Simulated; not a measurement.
Consider the redistribution: `B[SiH](C)Cl` + `CC(C)[O][Al]([F])[Cl]` → `C[SiH](Cl)[Al]([F])[Cl]` + `BOC(C)C`.

Calculated with an electronic-structure code (gas phase, PBE0-D4/def2-TZVP geometries, no zero-point term in ΔE). CCSD(T)/CBS is the MP2 limit (def2-TZVPP, def2-QZVPP) plus CCSD(T) − MP2 in def2-TZVPP, frozen cores. One conformer a species, not always the lowest.

```csv
level,ΔE (eV)
MP2/def2-TZVPP,-0.46
CCSD(T)/def2-TZVPP,-0.48
HF/CBS(def2),-0.38
CCSD/CBS(def2),-0.45
```

(1) What does CCSD(T)/CBS give? (Estimate.)

Largest T1 diagnostic among the species: 0.012.

Results:

(1) The calculation gave: -0.49 eV. The listed levels differ from it by 0.03, 0.01, 0.11, 0.04 eV.

In def2-TZVPP, CCSD(T) changes the Hartree–Fock value by −0.10 eV (the triples alone add −0.03 eV) and MP2 changes it by −0.07 eV. From PBE to PBE0 (25 % exact exchange), in def2-TZVPP and without D4, ΔE moves by +0.07 eV.

CCSD(T)/CBS has its own doubt, a few kJ/mol and more with outer-core shells, so smaller differences from it don't rank the levels.

Wall-clock times of runs on species here: PBE0-D4/def2-TZVP vibrational analysis (3 runs), 2.7 to 3.6 min each. They ran on 2 to 4 threads of Arm Neoverse V1 or Arm Neoverse V2 (where recorded). Some shared hosts; development build.
